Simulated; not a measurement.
Input (PBE0/def2-TZVPD):

Input:
```yaml
crystal:
  periodic: [false, false, false]
  atoms:
    - {symbol: Sn, position_ang: [-0.13533936, -0.20004737, -0.10239354]}
    - {symbol: F, position_ang: [-1.15516598, 1.43207805, -0.02636242]}
    - {symbol: F, position_ang: [0.45204154, -0.53904553, 1.70030565]}
    - {symbol: F, position_ang: [1.45500976, 0.21834178, -1.10509022]}
basis:
  gaussian:
    orbitals: def2-TZVPD
hamiltonian:
  xc: {name: PBE0}
total_charge: -1
magnetization: {spin_polarized: true, initial_magnetization: 2}
```

Output:

```
WARN dft: RAYON_NUM_THREADS=1 ignored (pool sized by the plan → 1); use --threads N
Functional definition: PBE0
integrals: 0.09 GiB planned
1079 factors; their error is unknown
mean field: 1.05 GiB planned
mean field evaluation 1: about -13978.5332 eV, gradient 1.3e1 eV
mean field evaluation 2: about -13978.9247 eV, gradient 1.1e1 eV
mean field evaluation 4: about -13979.3578 eV, gradient 1.2e0 eV
mean field evaluation 8: about -13979.3670 eV, gradient 1.2e-1 eV
mean field evaluation 16: about -13979.4596 eV, gradient 4.4e-4 eV
mean field evaluation 32: about -13979.4596 eV, gradient 5.1e-5 eV
mean field evaluation 64: about -13979.2358 eV, gradient 1.5e0 eV
mean field evaluation 96: about -13979.4484 eV, gradient 1.1e0 eV
mean field evaluation 128: about -13979.3623 eV, gradient 4.0e0 eV
mean field -13979.45956069 eV, -513.7356632373 hartree, gradient 4.7e-6 eV, S^2 2.002952; 11 other end points of the search recorded, 0 dependent functions left out
reference -13979.45959317 eV, -513.7356644310 hartree; 26, 24 occupied and 150, 152 virtual orbitals, 1079 factors
Total energy: -13979.45959317 eV, -513.7356644310 hartree
```
